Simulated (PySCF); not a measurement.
Match the calculated data to a structure.

All candidates are C5H13FSi2.

| technique | computed result |
| --- | --- |
| NMR, other nuclei | isotropic shieldings of nuclei other than C and H, by class: 353 (1 F), 379 (1 Si), 471 (1 Si) ppm [GIAO PBE0/pcSseg-1] |
| Dipole | 1.70 D [PBE0/pcSseg-1] |
| 13C NMR | chemical shifts (computed TMS as zero) by class: 88.6 (1 C), 36.0 (1 C), 34.5 (1 C), 8.9 (1 C), -5.7 (1 C) ppm [GIAO PBE0/pcSseg-1] |
| Rotational structure | rotational constants A, B, C: 2.429, 0.704, 0.583 GHz [GFN2-xTB] |
| 1H NMR | chemical shifts (computed TMS as zero) by class: 5.16 (1 H), 4.09 (1 H), 3.31 (3 H), 2.71 (1 H), 2.65 (1 H), 2.32 (1 H), 2.19 (1 H), 1.43 (1 H), 0.20 (3 H) ppm [GIAO PBE0/pcSseg-1] |

Gas-phase values; electronic properties from PySCF, density fitting. Levels stand in brackets. The structure is a single GFN2-xTB conformer in the gas phase; no vibrational or solvent corrections. GFN2-xTB frequencies show an imaginary mode (30i cm⁻¹), so this geometry is no minimum at that level. Each NMR value is the plain mean over a class of atoms that symmetry, rotation or inversion makes alike.

Question: Which candidate is it?
A. `CC[SiH2]C/C([SiH3])=C/F`
B. `C[Si@@H]([SiH3])[C@H]1C[C@H](F)C1`
C. `C=C(C)[SiH2][C@@H](F)C[SiH3]`
D. `C[SiH2]C[C@@H]1CC[Si@H]1F`
E. `CC[SiH2]C/C=C(/F)[SiH3]`

Answer: B. It is `C[Si@@H]([SiH3])[C@H]1C[C@H](F)C1`. Numbering: `[CH3:1][Si@@H:2]([SiH3:3])[C@H:4]1[CH2:5][C@H:6]([F:7])[CH2:8]1`. Its formula, C5H13FSi2, gives 1 degree of unsaturation: 1 ring and 0 π bonds in the structure found. 5 carbons fall into 5 classes; from least to most shielded: sp3 C–F carbon [C6] (88.6 ppm), four-membered-ring carbon [C5] (36.0 ppm), four-membered-ring carbon [C8] (34.5 ppm), ring sp3 carbon bound to silicon [C4] (8.9 ppm), Si-methyl carbon [C1] (-5.7 ppm). Hydrogen classes from least to most shielded: 1 H on an sp3 C–F carbon, C6 (5.16 ppm), 1 H on an SiH silicon, Si2 (4.09 ppm), 3 H on an SiH3 silicon, Si3 (3.31 ppm), 1 H on a four-membered-ring carbon, C5 (2.71 ppm), 1 H on a four-membered-ring carbon, C8 (2.65 ppm), 1 H on a four-membered-ring carbon, C5 (2.32 ppm), 1 H on a four-membered-ring carbon, C8 (2.19 ppm), 1 H on an sp3 carbon bound to silicon, C4 (1.43 ppm), 3 H on an Si-methyl carbon, C1 (0.20 ppm). The other shieldings belong to: 353 ppm, alkyl fluorine [F7]; 379 ppm, SiH silicon [Si2]; 471 ppm, SiH3 silicon [Si3]. The optimised geometry has point group C1 and is an asymmetric top.

The others, at the same levels:
- `CC[SiH2]C/C([SiH3])=C/F` fails: its computed 13C shifts are 163.5 (1 C), 115.0 (1 C), 14.5 (1 C), 10.8 (1 C), 2.5 (1 C) ppm, 1H shifts are 7.21 (1 H), 4.22 (3 H), 4.09 (2 H), 1.74 (2 H), 1.03 (3 H), 0.79 (2 H) ppm and rotational constant A is 1.794 GHz (against 2.429 GHz).
- `C[SiH2]C[C@@H]1CC[Si@H]1F` fails: its computed 13C shifts are 39.8 (1 C), 28.2 (1 C), 19.4 (1 C), 17.9 (1 C), -8.5 (1 C) ppm, 1H shifts are 5.53 (1 H), 4.18 (1 H), 4.13 (1 H), 2.43 (1 H), 2.36 (1 H), 1.75 (1 H), 1.55 (1 H), 1.36 (1 H), 1.02 (1 H), 0.76 (1 H), 0.15 (3 H) ppm and rotational constant A is 2.073 GHz (against 2.429 GHz).
- `CC[SiH2]C/C=C(/F)[SiH3]` fails: its computed 13C shifts are 165.9 (1 C), 132.5 (1 C), 15.4 (1 C), 10.8 (1 C), 5.0 (1 C) ppm, 1H shifts are 6.39 (1 H), 4.26 (3 H), 4.11 (2 H), 1.53 (2 H), 1.14 (3 H), 0.89 (2 H) ppm and rotational constant A is 1.869 GHz (against 2.429 GHz).
- `C=C(C)[SiH2][C@@H](F)C[SiH3]` fails: its computed 13C shifts are 148.9 (1 C), 137.9 (1 C), 90.7 (1 C), 28.4 (1 C), 16.9 (1 C) ppm, 1H shifts are 6.24 (1 H), 5.77 (1 H), 4.99 (1 H), 4.56 (1 H), 4.36 (1 H), 3.75 (3 H), 2.16 (3 H), 1.69 (1 H), 1.52 (1 H) ppm and rotational constant A is 1.634 GHz (against 2.429 GHz).

Each candidate is one conformer, not necessarily the lowest. Dipoles, sizes and rotational constants follow the conformer. The torsions of the flexible species, by atom-mapped SMILES:
- `[CH3:1][Si@@H:2]([SiH3:3])[C@H:4]1[CH2:5][C@H:6]([F:7])[CH2:8]1`: C1–Si2–C4–C5 73°
- `[CH3:1][CH2:2][SiH2:3][CH2:4]/[C:5]([SiH3:6])=[CH:7]/[F:8]`: C1–C2–Si3–C4 64°, C2–Si3–C4–C5 59°, Si3–C4–C5–Si6 77°
- `[CH3:1][SiH2:2][CH2:3][C@@H:4]1[CH2:5][CH2:6][Si@H:7]1[F:8]`: C1–Si2–C3–C4 58°, Si2–C3–C4–C5 177°
- `[CH3:1][CH2:2][SiH2:3][CH2:4]/[CH:5]=[C:6](/[F:7])[SiH3:8]`: C1–C2–Si3–C4 178°, C2–Si3–C4–C5 -61°, Si3–C4–C5–C6 108°
- `[CH2:1]=[C:2]([CH3:3])[SiH2:4][C@@H:5]([F:6])[CH2:7][SiH3:8]`: C1–C2–Si4–C5 -108°, C2–Si4–C5–F6 -74°, Si4–C5–C7–Si8 72°

Run times: 5 timed runs behind this (PBE0/pcSseg-1 NMR shielding; inputs of 21 atoms) took 49 s to 2.1 min of wall time each (median 81 s), on one thread of various Arm Neoverse and Intel Xeon processors. The hosts were shared, so the times are rough.
